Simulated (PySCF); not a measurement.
Level of theory: GFN2-xTB structure, σ from GIAO-PBE0/pcSseg-1, in PySCF (one averaged value for each set of equivalent atoms, a single conformation, gas phase, non-relativistic).

Referencing at the same level of theory: $^{1}$H and $^{13}$C vs TMS. Shifts are as computed. Against solution values, carbons near 30 ppm lie about +3 ppm off and those near 130 ppm about +5 ppm; carbons on Cl a further +6 ppm. Of 1309 compounds with measured shifts, 239 miss one by over three times the rms of a fit or turn the order of signals round; such compounds aren't used in these exercises. Carbons bonded to Cl come out too deshielded. OH and NH positions are gas-phase values without hydrogen bonding to other molecules.

(1) Order these molecules by the shift of their most shielded carbon-bound hydrogen, lowest δ first.
A. C[Si@H]1OCC(=O)O1
B. CC(C)(C)N[SiH2]O[SiH3]
C. N#C[C@@H]1CC[SiH2]C/C1=C/F
D. C=C1CC(F)C1
E. FC1(Cl)COC1

(2) Order these molecules by the shift of their most shielded carbon, lowest δ first.
A. N#C[C@@H]1CC[SiH2]C/C1=C/F
B. FC1(Cl)COC1
C. CC(C)(C)N[SiH2]O[SiH3]
D. C=C1CC(F)C1
E. C[Si@H]1OCC(=O)O1

(3) How many $^{13}$C and $^{1}$H signals does each give (equivalence by symmetry and fast rotation, but not about amide C–N or C=N bonds)? `FC1(Cl)COC1`, `C=C1CC(F)C1`, `C[Si@H]1OCC(=O)O1`, `C/N=C\C#C[C@@]1([SiH3])C[C@H]1F`, `N#C[C@@H]1CC[SiH2]C/C1=C/F`, `CC(C)(C)N[SiH2]O[SiH3]`

## Answers

(1) A (0.45 ppm, hydrogen on a methyl carbon bonded to Si), C (0.91 ppm, hydrogen on an sp3 CH2 bonded to Si), B (1.25 ppm, hydrogen on a methyl carbon), D (3.09 ppm, hydrogen on an allylic sp3 CH2), E (5.06 ppm, hydrogen on an sp3 CH2 bonded to O).

(2) E (1.3 ppm, methyl carbon bonded to Si), A (7.5 ppm, sp3 CH2 bonded to Si), C (34.4 ppm, methyl carbon), D (42.6 ppm, allylic sp3 CH2), B (90.0 ppm, sp3 CH2 bonded to O).

(3) FC1(Cl)COC1: 2 C, 2 H; C=C1CC(F)C1: 4 C, 4 H; C[Si@H]1OCC(=O)O1: 3 C, 4 H; C/N=C\C#C[C@@]1([SiH3])C[C@H]1F: 7 C, 6 H; N#C[C@@H]1CC[SiH2]C/C1=C/F: 7 C, 10 H; CC(C)(C)N[SiH2]O[SiH3]: 2 C, 4 H.

Run times: 6 timed runs behind this (PBE0/pcSseg-1 NMR shielding; inputs of 10 to 23 atoms) took 24 s to 2.1 min of wall time each (median 50 s), on one thread of Arm Neoverse N1 or Arm Neoverse V1. The hosts were shared with other jobs, which can slow a run.
